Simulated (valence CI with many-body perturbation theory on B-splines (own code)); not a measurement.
Which ion has this spectrum?

A relativistic CI+MBPT calculation for an atom or ion with 51 electrons gives these levels (cm⁻¹):

| J | Parity | E | g |
| --- | --- | --- | --- |
| 5/2 | odd | 0 | 0.75 |
| 7/2 | odd | 157157 | 0.97 |
| 5/2 | odd | 169624 | 0.91 |
| 3/2 | odd | 177208 | 0.84 |
| 1/2 | odd | 193649 | -0.07 |
| 15/2 | odd | 201888 | 0.99 |
| 9/2 | odd | 207609 | 1.00 |
| 11/2 | odd | 220655 | 1.00 |
| 13/2 | odd | 226360 | 0.99 |
| 7/2 | odd | 238612 | 1.07 |
| 9/2 | odd | 261894 | 1.08 |
| 5/2 | odd | 279795 | 1.25 |
| 11/2 | odd | 290011 | 1.10 |
| 3/2 | odd | 301084 | 1.50 |

The energies are calculated, and their last digits are not significant.

Question: Which is it?
A. Es48+
B. Md50+
C. Cf47+
D. Fm49+

Answer: B. Md50+, ground level (4f5/2^5) J=5/2.

Run time: the run behind this took 7.5 min on one thread of AMD EPYC 9R14 (Zen 4). The host was shared with other jobs.
